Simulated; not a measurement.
Ionisation ladder of zirconium, from Zr XXIII to Zr XXXVII. Each ion is in the ground configuration listed by NIST, and IE = E(next ion) - E(this ion). Method: non-relativistic Kohn-Sham, TPSS, spin-polarised, spherical densities, point nucleus; open shells are filled with parallel spins first (spin-orbit coupling, left out, can overturn this in heavy ions); meta-GGA in the generalised Kohn-Sham scheme; relativity is left out, which matters for an element this heavy; computed with a radial shooting solver on a logarithmic mesh with Libxc functionals.

species    configuration  E (hartree)  IE, Delta-SCF (eV)  -e(HOMO) (eV)     HOMO  <r> HOMO (bohr)  IE, NIST (eV)       kind  error (eV)
Zr XXIII            [Ar]  -3249.35691              1091.3         1064.6       3p            0.407           1092  semi-emp.        -0.7
Zr XXIV     [Ne] 3s2 3p5  -3209.25409              1144.5         1117.9  3p down            0.403           1145  semi-emp.        -0.2
Zr XXV      [Ne] 3s2 3p4  -3167.19362              1197.1         1171.0  3p down            0.399           1205  semi-emp.        -8.3
Zr XXVI     [Ne] 3s2 3p3  -3123.20138              1269.3         1241.3    3p up            0.394           1277  semi-emp.        -7.7
Zr XXVII    [Ne] 3s2 3p2  -3076.55659              1325.1         1297.2    3p up            0.390           1344  semi-emp.       -18.9
Zr XXVIII   [Ne] 3s2 3p1  -3027.85923              1380.2         1352.9    3p up            0.387           1392  semi-emp.       -11.8
Zr XXIX         [Ne] 3s2  -2977.13859              1493.8         1470.2       3s            0.400           1525  semi-emp.       -31.3
Zr XXX          [Ne] 3s1  -2922.24225              1554.1         1530.2    3s up            0.396         1582.4  semi-emp.       -28.3
Zr XXXI             [Ne]  -2865.13165              3781.6         3703.4       2p            0.140           3788  semi-emp.        -6.4
Zr XXXII    [He] 2s2 2p5  -2726.15919              3937.8         3859.9  2p down            0.139           3950  semi-emp.       -12.2
Zr XXXIII   [He] 2s2 2p4  -2581.44647              4091.0         4015.4  2p down            0.138           4127  semi-emp.       -36.0
Zr XXXIV    [He] 2s2 2p3  -2431.10557              4306.6         4224.1    2p up            0.135           4300  semi-emp.        +6.6
Zr XXXV     [He] 2s2 2p2  -2272.84005              4471.4         4389.2    2p up            0.134           4553  semi-emp.       -81.6
Zr XXXVI    [He] 2s2 2p1  -2108.51965              4632.8         4553.1    2p up            0.133           4744  semi-emp.      -111.2
Zr XXXVII       [He] 2s2  -1938.26823              4861.9         4804.5       2s            0.156           4991  semi-emp.      -129.1

Reference values: NIST Atomic Spectra Database (exp. = measured, semi-emp. = semi-empirical, theory = theoretical value adopted there). Errors are taken from the NIST values before rounding. The ionisation energy per charge of the ion left behind rises most, in proportion, at Zr XXXI ([Ne]), from 51.802 to 121.99 eV. Against the entries that are not theoretical the mean signed error is -1.0 % and the largest -2.6 %. Relativity is left out here, which matters for elements this heavy. Open shells are spherical and high-spin; term and fine-structure splittings are not resolved.

Cost: 16 timed runs behind this took 0.08 to 0.18 s of wall time each (median 0.12 s), on one thread (processor not recorded).
